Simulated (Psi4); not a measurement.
C4H8O, singlet, geometry from GFN2-xTB. Base run: Psi4 1.11 with PBE/6-31G.

Input for Psi4:
```
memory 2 GB

molecule {
0 1
  C     1.78448905    0.55139951   -0.27580427
  C     0.84323602   -0.28027089    0.59942922
  C    -0.53704454   -0.30196726   -0.02611863
  C    -1.43870416    0.82989416    0.39522636
  O    -0.87634296   -1.15105377   -0.80958542
  H     2.78965850    0.53729004    0.13842081
  H     1.45031079    1.58496763   -0.33377587
  H     1.81814479    0.14217677   -1.28261326
  H     1.21987298   -1.30267625    0.65448158
  H     0.79796690    0.14413006    1.60286304
  H    -0.90562319    1.77636090    0.35650951
  H    -1.75206771    0.66092796    1.42437461
  H    -2.31937746    0.87091983   -0.23997308
}

set basis 6-31g

energy('pbe')
print_variables()
```

Each row names what was changed in the base input (with any setting that the change needs).

```json
[
 {"change": "base", "ΔE vs base (kcal/mol)": "0.000", "<S^2>": "0.000", "SCF cycles": "10", "dipole (D)": "2.84"},
 {"change": "charge = 2; multiplicity = 1", "ΔE vs base (kcal/mol)": "603.9", "<S^2>": "0.000", "SCF cycles": "18", "dipole (D)": "-"},
 {"change": "reference = unrestricted", "ΔE vs base (kcal/mol)": "0.000", "<S^2>": "0.000", "SCF cycles": "10", "dipole (D)": "2.84"},
 {"change": "charge = 1; multiplicity = 2", "ΔE vs base (kcal/mol)": "208.0", "<S^2>": "0.753", "SCF cycles": "12", "dipole (D)": "-"},
 {"change": "charge = -1; multiplicity = 2", "ΔE vs base (kcal/mol)": "53.36", "<S^2>": "0.751", "SCF cycles": "11", "dipole (D)": "-"},
 {"change": "charge = 0; multiplicity = 3", "ΔE vs base (kcal/mol)": "88.5", "<S^2>": "2.002", "SCF cycles": "10", "dipole (D)": "2.03"},
 {"change": "charge = 1; multiplicity = 4", "ΔE vs base (kcal/mol)": "345.1", "<S^2>": "3.753", "SCF cycles": "16", "dipole (D)": "-"},
 {"change": "charge = 0; multiplicity = 5", "ΔE vs base (kcal/mol)": "313.9", "<S^2>": "6.003", "SCF cycles": "15", "dipole (D)": "0.68"}
]
```

Open shells are given as the SCF converged; they aren't shown to be the lowest states, and a large step between rows can be another state.

All states are at the same geometry, so the differences are vertical. Another spin state of an ion may lie lower. Anions depend strongly on diffuse functions, and one that lies above the neutral species isn't bound at this level. A row whose <S^2> is well above S(S+1) is a mixture of spin states.
